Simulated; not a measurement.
All-electron atom: Md4+ in [Rn] 5f11.

Calculated with a radial shooting solver on a logarithmic mesh with Libxc functionals: scalar-relativistic Kohn-Sham, BLYP, spin-unpolarised, spherical densities, finite nucleus; Fermi nuclear charge, rms radius 5.89 fm (estimated from 0.836 A^(1/3) + 0.57 fm).

Energy parts (eV):
total: -968900.76
kinetic: 1190502.19
electron-nucleus: -2495299.35
Hartree: 351147.53
exchange-correlation: -15251.13

Orbitals (lengths in bohr, moments of r in powers of bohr; r(max) is where P^2 peaks):
orbital  occ.  eigenvalue (eV)    r(max)
1s          2        -146270.2  0.006776
2s          2        -28421.85   0.04154
2p          6        -22749.54   0.03659
3s          2        -7418.912    0.1184
3p          6        -5877.026    0.1237
3d         10        -4727.071    0.1016
4s          2        -2023.038    0.2626
4p          6        -1521.370    0.2854
4d         10        -1083.206    0.2879
4f         14        -642.9453    0.2457
5s          2        -503.7472    0.5330
5p          6        -342.0069    0.5978
5d         10        -190.8125    0.6649
5f         11         -52.5438    0.7936
6s          2        -107.5838     1.106
6p          6         -68.4101     1.335

The highest occupied level is 5f at -52.544 eV. Summed over all electrons, <r^2> = 44.20 bohr^2, which gives a Langevin (diamagnetic) susceptibility term of -35 x 10^-6 cm^3/mol. The density falls to 0.001 e/bohr^3 at r = 3.14 bohr. For comparison, the ionisation energy in NIST's Atomic Spectra Database is 54 eV (theoretical). In exact Kohn-Sham theory the highest level is minus the ionisation energy, but local and semilocal functionals leave it too shallow, through self-interaction and a potential that decays too fast; potentials with the right tail come closer. The electron density at the nucleus is 1.497e+07 e/bohr^3 (large components only).

Beside tabulated values, note that spin-unpolarised runs miss the spin-polarisation part of the exchange energy of open shells, and scalar-relativistic runs lack spin-orbit coupling.

Run time: the calculation behind this took 0.18 s of wall time on one thread (processor not recorded).
